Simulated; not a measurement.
Correlation energies from several functionals, in hartree. Species: Mc [Rn] 5f14 6d10 7s2 7p3; Ga+ [Ar] 3d10 4s2. Method: non-relativistic Kohn-Sham, exchange-only LDA, spin-polarised, spherical densities, point nucleus; computed with a radial shooting solver on a logarithmic mesh with Libxc functionals. Every spin shell is full or empty, so the densities are truly spherical. Functionals are evaluated on that one density, not self-consistently.

functional       Mc      Ga+
PW92        -12.514  -2.7120
VWN5        -12.562  -2.7247
Wigner      -6.1763  -1.5953
Chachiyo    -12.392  -2.6711
PBE         -7.6138  -1.4290
PBEsol      -8.4569  -1.6393
P86         -8.5116  -1.6260
PW91        -8.1322  -1.5532
AM05        -11.881  -2.4983
OP (B88)    -6.3040  -1.4027
revTPSS     -7.6583  -1.4563
SCAN        -7.6689  -1.4496
r2SCAN      -7.6707  -1.4592
B95         -9.5371  -1.7196
Tao-Mo      -7.4805  -1.3643

Cost: of two timed runs behind this, the shorter needed 0.16 s of wall time and the longer 0.33 s, on one thread (processor not recorded).
